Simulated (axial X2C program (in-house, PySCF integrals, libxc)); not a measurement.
# Working with the constants of RaMo

A bond curve at the PBE0 level, 2c, was computed with an in-house all-electron X2C program for linear molecules (integrals from PySCF) (basis Ra dyall-v2z [13s15p10d5f], Mo dyall-v2z [9s10p7d2f] (cores contracted in-house)) for the state Ω = 3 (⟨Sz⟩ = 3.00, ⟨Lz⟩ = 0.00 at PBE0). Its fit gives Re = 3.6617 Å, ωe = 67.4 cm⁻¹, ωexe = 0.242 cm⁻¹ and αe = 7.746e-05 cm⁻¹; the masses are 226.0254 and 97.9054 u. Two-component means X2C with spin–orbit coupling and atomic mean-field Coulomb and Gaunt terms.

(1) Find the reduced mass, Be and the force constant.

(2) A Morse curve ties αe to the other constants (Pekeris). How well does that hold?

(3) Estimate De from a Morse curve and compare with the computed well depth of 0.444 eV to Ra + Mo.

(4) Where do the fundamental and the first overtone lie?

(5) Estimate the centrifugal constant by the Kratzer relation.

One determinant describes the state; a PBE0 search over occupations chose it and may have missed a lower one. Dissociation energies refer to the lowest single-determinant-based atoms at the same level and basis. Density functionals use the spin component along the axis (collinear). With several unpaired electrons one determinant need not be a pure state. Open-shell Ω = 0 determinants with evenly filled partner blocks cannot be reached by this program, so the Ω shown need not be the lowest component. Under one Hamiltonian the search converged a single determinant, so lower ones may well exist. The levels of this run spread widely (ωe from 62 to 81 cm⁻¹), so these constants depend on the method.

Results:

(1) From the PBE0 values: μ = 68.3143 u. Be = 16.8576/(μ Re²) = 0.0184 cm⁻¹. k = 5.8918×10⁻⁷ μ ωe² = 0.183 mdyn/Å.

(2) αe(Morse) = 6Be²/ωe × (√(ωexe/Be) − 1) = 7.919e-05 cm⁻¹; the PBE0 curve gives 7.746e-05 cm⁻¹, a ratio of 1.02.

(3) De(Morse) = ωe²/(4ωexe) = 0.582 eV against 0.444 eV computed, a ratio of 1.31. The extrapolation overshoots: the well softens faster than a Morse curve, or the lowest atomic limit lies below the one to which the curve heads.

(4) ν(1←0) = ωe − 2ωexe = 66.9 cm⁻¹; ν(2←0) = 2ωe − 6ωexe = 133.3 cm⁻¹.

(5) D = 4Be³/ωe² = 5.49e-09 cm⁻¹.

The run behind this (2 atoms in its input) took 30 s on one thread of Arm Neoverse N1. The host was shared, so the time is rough.
